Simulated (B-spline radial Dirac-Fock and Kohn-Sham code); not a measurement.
Cf⁴⁺ in Watson spheres of different radius

The computed values come from a radial finite-basis atomic code: relaxed Dirac-Fock hole states (ΔSCF) with Breit and QED corrections and a finite nucleus. The ion, [Rn] 5f8, sits in a hollow sphere of charge Q = -4, a simple model of the Madelung potential. Inside the sphere an electron's potential energy is raised by the constant 14.40·|Q|/R eV, so binding energies fall by about that much as long as the orbitals stay inside.

```
radius (Å)  14.40 |Q|/R (eV)   1s (eV)  2s (eV)  2p1/2 (eV)  2p3/2 (eV)  3s (eV)  3p1/2 (eV)  3p3/2 (eV)  3d3/2 (eV)  3d5/2 (eV)  4s (eV)  4p1/2 (eV)  4p3/2 (eV)  4d3/2 (eV)  4d5/2 (eV)  4f5/2 (eV)  4f7/2 (eV)  5s (eV)  5p1/2 (eV)  5p3/2 (eV)  5d3/2 (eV)  5d5/2 (eV)  5f (eV)  6s (eV)  6p1/2 (eV)  6p3/2 (eV)
       1.8             32.00  134958.3  26043.3     25131.4     19929.4   6792.8      6378.7      5150.5      4510.4      4273.6   1845.2      1654.2      1321.1      1020.1       960.3       562.3       546.5    445.4       365.8       282.3       163.1       150.5    22.38    77.86       50.94       35.35
       2.7             21.33  134969.0  26053.9     25142.0     19940.0   6803.5      6389.3      5161.1      4521.0      4284.2   1855.8      1664.9      1331.7      1030.8       971.0       572.9       557.1    456.0       376.5       293.0       173.8       161.1    33.02    88.50       61.58       45.99
```

From the smallest to the largest radius 1s moves by +10.6 eV, while the constant potential alone would give +10.7 eV; the difference comes from charge outside the sphere and its screening.
